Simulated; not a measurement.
Calculated with an electronic-structure code (gas phase, PBE0-D4/def2-TZVP geometries, no zero-point term in ΔE). CCSD(T)/CBS adds triple-zeta CCSD(T) − MP2 to the extrapolated MP2 energy (def2 sets, frozen cores). DFT in def2-TZVPP. B3LYP here is the variant with VWN-RPA as its local correlation; programs differ in this. For Ga, Ge outer-core shells are correlated without core-valence functions, which leaves a few kJ/mol of doubt a bond. Scalar relativity is left out up to krypton. Each species was taken in one conformer, which may not be the lowest.

Consider the substitution at a C–Ge bond: `[CH3][Ge]([NH2])([OH])[F]` + `C[NH][GaH2]` → `C[N](C)[GaH2]` + `[NH2][GeH]([OH])[F]`.

`[CH3][Ge]([NH2])([OH])[F]`:

Cartesian coordinates in Å:
```
C 1.297 0.387 0.803
Ge -0.133 -0.315 -0.281
N -1.772 -0.074 0.428
O -0.159 0.247 -1.958
F 0.161 -2.027 -0.464
H 1.211 0.009 1.823
H 1.258 1.477 0.818
H 2.254 0.070 0.390
H -1.855 0.554 1.210
H -2.533 0.050 -0.222
H 0.271 -0.379 -2.546
```

`C[NH][GaH2]`:

```xyz
9

C     0.974   -0.553    0.615
N    -0.395   -0.356    0.202
Ga   -1.046    0.918   -0.914
H     1.613    0.201    0.149
H     1.363   -1.535    0.320
H     1.100   -0.459    1.701
H    -1.029   -1.028    0.605
H    -2.582    0.892   -1.185
H     0.002    1.920   -1.494
```

`C[N](C)[GaH2]`:

```xyz
12

C    -0.134    1.384    0.175
N    -0.031   -0.034   -0.056
C     0.747   -0.710    0.949
Ga   -0.802   -0.881   -1.471
H    -0.729    1.861   -0.605
H    -0.609    1.601    1.143
H     0.855    1.864    0.187
H     0.311   -0.583    1.951
H     1.775   -0.320    0.994
H     0.803   -1.780    0.741
H    -1.608    0.023   -2.456
H    -0.578   -2.424   -1.552
```

`[NH2][GeH]([OH])[F]`:

```xyz
8

N    -0.092   -1.258   -0.657
Ge   -0.203    0.443   -0.083
O    -0.244    0.342    1.673
F     1.218    1.403   -0.424
H     0.613   -1.828   -0.212
H    -0.094   -1.406   -1.654
H    -1.365    1.198   -0.728
H     0.168    1.106    2.085
```

| level | ΔE (kcal/mol) | difference from CCSD(T)/CBS |
| --- | --- | --- |
| r2SCAN-D4 | 16.3 | -0.8 |
| PBE0-D4 | 16.0 | -1.1 |
| B3LYP-D4 | 15.5 | -1.6 |
| ωB97X-V | 16.0 | -1.1 |
| ωB97M-V | 16.7 | -0.4 |
| B2PLYP | 16.2 | -0.9 |
| r2SCAN | 16.4 | -0.7 |
| PBE0 | 16.3 | -0.8 |
| B3LYP | 16.0 | -1.1 |
| MP2/def2-TZVPP | 16.7 | -0.4 |
| SCS-MP2/def2-TZVPP | 16.0 | -1.1 |
| CCSD/def2-TZVPP | 16.6 | -0.5 |
| HF/def2-QZVPP | 16.6 | -0.5 |
| MP2/def2-QZVPP | 17.1 | 0.0 |
| HF/CBS(def2) | 16.6 | -0.5 |
| CCSD/CBS(def2) | 17.4 | 0.3 |
| CCSD(T)/CBS | 17.1 | 0 |

Largest T1 diagnostic among the species: 0.015.

From PBE to PBE0 (25 % exact exchange), in def2-TZVPP and without D4, ΔE moves by +0.8 kcal/mol.

CCSD(T)/CBS has its own doubt, a few kJ/mol and more with outer-core shells, so smaller differences from it don't rank the levels.

Wall times of runs on species here (8 to 12 atoms): PBE0-D4/def2-TZVPP single point (4 runs), 1.9 to 3.9 s each; r2SCAN-D4/def2-TZVPP single point (4 runs), 3 to 6.5 s each; B97M-V/def2-TZVPP single point (3 runs), 6.5 to 12 s each; wB97M-V/def2-TZVPP single point (4 runs), 7.5 to 15 s each; PBE0-D4/def2-TZVP relaxation (4 runs), 15 to 42 s each; CCSD(T)/def2-TZVPP single point (4 runs), 46 s to 4.4 min each. They ran on 2 to 4 threads of Arm Neoverse V1 or Arm Neoverse V2. The hosts were shared, so the times are rough. The program was a development build.
